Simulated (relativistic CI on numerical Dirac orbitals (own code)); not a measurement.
Calculated at this level of theory: Dirac-Coulomb-Breit CI, KLI orbitals optimised for each configuration, a model potential for QED, unscaled Slater integrals (own radial code, finite nucleus).

Configuration list (outside the closed core [Ne]): 3s2 3p6 3d8, 3s2 3p5 3d9, 3s2 3p4 3d10, 3s 3p6 3d9, 3p6 3d10, 3s 3p5 3d10, 3s2 3p6 3d7 4s, 3s2 3p6 3d7 4p, 3s2 3p4 3d9 4s, 3s2 3p6 3d7 4d, 3s2 3p4 3d9 4p, 3s2 3p5 3d8 4s, 3s2 3p6 3d7 4f, 3s2 3p4 3d9 4d, 3s2 3p5 3d8 4p, 3s 3p5 3d9 4s, 3s2 3p6 3d6 4s2, 3s 3p5 3d9 4p, 3s2 3p5 3d8 4d, 3s2 3p6 3d6 4s 4p, 3s 3p6 3d8 4s, 3s2 3p5 3d8 4f, 3s 3p5 3d9 4d, 3s2 3p6 3d7 5s, 3s2 3p6 3d6 4s 4d, 3s2 3p6 3d6 4p2, 3p6 3d9 4s, 3s2 3p6 3d7 5p, 3s2 3p5 3d7 4s2, 3s 3p6 3d8 4p, 3s2 3p6 3d6 4p 4d, 3s2 3p6 3d7 5d, 3p6 3d9 4p, 3s2 3p5 3d7 4s 4p, 3s2 3p6 3d7 5f, 3s2 3p6 3d7 5g. Levels of other configurations are missing.

At this charge energies of transitions that change n are usually good to better than 1 %, and those within a shell (Δn = 0) to a few per cent.

Outline of the computed level scheme of Pa LXVI. Lowest level of each configuration: 3s2 3p6 3d8 3F_4 at 0.00 eV; 3s2 3p5 3d9 3F°_4 at 661.06 eV; 3s2 3p4 3d10 3P_2 at 1363.25 eV; 3s 3p6 3d9 3D_3 at 1897.59 eV; 3s 3p5 3d10 3P°_2 at 2561.93 eV; 3s2 3p6 3d7 4s 5F_5 at 2746.93 eV; 3s2 3p6 3d7 4p 3F°_4 at 2884.45 eV.

Some strong electric-dipole decays among the lowest 45 levels: 3s2 3p4 3d10 1D_2 → 3s2 3p5 3d9 3F°_3 (2.6e+13 s⁻¹); 3s2 3p5 3d9 3D°_1 → 3s2 3p6 3d8 3F_2 (2.4e+13 s⁻¹); 3s 3p5 3d10 1P°_1 → 3s2 3p4 3d10 3P_2 (2.3e+13 s⁻¹); 3s2 3p5 3d9 3F°_3 → 3s2 3p6 3d8 1G_4 (2.0e+13 s⁻¹); 3s 3p6 3d9 3D_3 → 3s2 3p5 3d9 3F°_4 (1.8e+13 s⁻¹); 3s 3p5 3d10 3P°_2 → 3s2 3p4 3d10 3P_2 (1.4e+13 s⁻¹); 3s 3p6 3d9 3D_2 → 3s2 3p5 3d9 3F°_3 (1.4e+13 s⁻¹); 3s2 3p5 3d9 3F°_2 → 3s2 3p6 3d8 3F_2 (1.3e+13 s⁻¹).

LS names give the leading component of a level, which can be under half, so a name can repeat, a term be missing and a line seem to break the LS rules.

Time and hardware: the calculation behind this took 9.1 s (wall time) on one thread (processor not recorded).
